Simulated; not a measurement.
Born–Oppenheimer molecular dynamics of F$_{4}$GeH$_{3}$P (9 atoms, charge 0, multiplicity 1). It starts at the highest image of a converged band. Of that band: The profile has 2 maxima (images 3, 5) with wells between them (image 4): this band takes more than one step, which may be the mechanism or a detour left from its start path. A structure lower than the first end lies on the path between it and the top, so the climb from that side starts below the end, which may itself be a saddle point or a shallow side well. Neighbouring images differ by up to 1.6 eV, so the band resolves the path poorly. A vibrational analysis at the climbing image gives one clearly imaginary mode, 875i cm⁻¹: a first-order saddle point.

Method: RKS BLYP-D4/def2-SVP.

- ensemble: NVE (velocity Verlet)
- time step: 0.5 fs
- steps asked: 200
- starting velocities drawn for: 100 K
- seed: 2449

First frame:

```xyz
9
Properties=species:S:1:pos:R:3
Ge -0.288 -0.107 0.070
F -0.002 0.982 1.682
F 1.397 -0.549 0.111
F -0.555 1.224 -1.020
F -0.881 -1.529 -0.793
P -2.546 -0.286 1.612
H -3.028 0.070 0.316
H -2.258 -1.664 1.374
H -1.166 0.546 1.915
```

Question: What does the run give?

Answer: All steps were run.

| Quantity | Value |
| --- | --- |
| steps done | 200 |
| time covered | 100 fs |
| mean temperature over the second half | 994 K |
| spread of the potential energy over the second half | 19.4 meV per atom |
| mean potential energy of the second half above the start | -89.9 meV per atom |

The conserved energy stayed within 0.04 meV per atom of its start (net change -0.031 meV per atom), so the integration is sound. The kinetic energy rose, since the run started high on the potential surface and went downhill. It ends in pieces (F4Ge + H3P), so much of that is their flight and rotation, not heat. A run of 0.1 ps of so small a system gives no equilibrium averages. The orbitals stay closed-shell, which can raise the energy where a bond breaks towards radicals; this wasn't checked here.

Question: What happens to the structure?

Answer: Between its relaxed ends the band would form Ge1–P6, F2–H9 and break Ge1–F2, P6–H9. These pairs go: Ge1–P6 2.74 → 3.76 Å, F2–H9 1.27 → 4.24 Å, Ge1–F2 1.97 → 1.72 Å, P6–H9 1.64 → 1.47 Å. In the last frame they stand as before the step (other bonds may differ from the relaxed reactants and products). It ends as F4Ge + H3P. Pairs count as bonded within 1.25 times the sum of covalent radii (0.12 Å more for H–H). This is one draw of velocities; another would differ in detail.

Question: How do temperature and energy run in time?

Answer: 
```
time (fs)  T (K)  potential energy less start (eV)  conserved less start (meV/atom)
        0    100                             0.000                             0.00
        5     77                             0.021                             0.01
       10     51                             0.045                             0.02
       15     50                             0.045                             0.01
       20     61                             0.036                             0.01
       25     92                             0.007                             0.01
       30    104                            -0.004                             0.02
       35    234                            -0.121                            -0.01
       40    331                            -0.209                             0.01
       45    444                            -0.311                             0.01
       50    604                            -0.456                            -0.03
       55    712                            -0.554                            -0.01
       60    788                            -0.622                             0.03
       65    882                            -0.708                             0.00
       70   1005                            -0.819                            -0.02
       75   1024                            -0.835                             0.03
       80   1046                            -0.856                             0.01
       85   1127                            -0.929                            -0.02
       90   1159                            -0.958                             0.02
       95   1226                            -1.019                             0.01
      100   1322                            -1.106                            -0.03
```

Time of the run: 4.4 min on 4 threads of Arm Neoverse V2, with other jobs on the host, peak memory 0.19 GiB.
